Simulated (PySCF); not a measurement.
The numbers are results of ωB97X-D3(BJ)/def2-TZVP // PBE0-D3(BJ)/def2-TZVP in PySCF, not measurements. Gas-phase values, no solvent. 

Reference species (SMILES): `C/C=[SiH]/C` (neutral, multiplicity 1).

The HOMO is -8.02 eV and the S1 oscillator strength comes out as 0.425.

Changed species: `C1[SiH2]CC1`.

### Question
What does the change do to the HOMO and S1 oscillator strength?

### Answer
the HOMO falls by 2.22 eV, to -10.24 eV; the S1 oscillator strength drops by 0.403, to 0.022.
